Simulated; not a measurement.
The numbers below are computed, except where a source is named.
All-electron atom: Cl+ in [Ne] 3s2 3p4 (the NIST ground configuration). Level of theory: scalar-relativistic Kohn-Sham, PBEsol, spin-polarised, spherical densities, finite nucleus; open shells are filled with parallel spins first; Fermi nuclear charge, rms radius 3.3654 fm (a radial shooting solver on a logarithmic mesh with Libxc functionals).

Normalised radial functions P(r) = r R(r), r in bohr:

r,2p down,3p up
0.004239,0.0029,0.0009
0.005388,0.0046,0.0014
0.006905,0.0073,0.0022
0.008778,0.0115,0.0035
0.01116,0.0182,0.0056
0.01419,0.0285,0.0087
0.01803,0.0444,0.0136
0.02311,0.0696,0.0213
0.02938,0.1065,0.0325
0.03735,0.1607,0.0490
0.04748,0.2387,0.0727
0.06036,0.3472,0.1055
0.07734,0.4976,0.1506
0.09832,0.6824,0.2052
0.125,0.8997,0.2675
0.1589,1.1308,0.3295
0.202,1.3411,0.3766
0.2589,1.4854,0.3871
0.3291,1.5041,0.3355
0.4183,1.3753,0.2047
0.5318,1.1127,-0.0063
0.676,0.7762,-0.2723
0.8594,0.4526,-0.5412
1.101,0.2065,-0.7498
1.4,0.0736,-0.8199
1.78,0.0188,-0.7424
2.263,0.0032,-0.5569
2.876,0.0003,-0.3401
3.686,0.0000,-0.1606
4.686,0.0000,-0.0589
5.957,0.0000,-0.0152

2p down: eigenvalue -203.85 eV, 0 radial nodes, <r> = 0.407 bohr, 90 % of the charge inside 0.676 bohr. 3p up: eigenvalue -20.235 eV, 1 radial node at r = 0.529 bohr, <r> = 1.69 bohr, 90 % of the charge inside 2.62 bohr.

The calculation behind this took 0.14 s of wall time on one thread (processor not recorded).
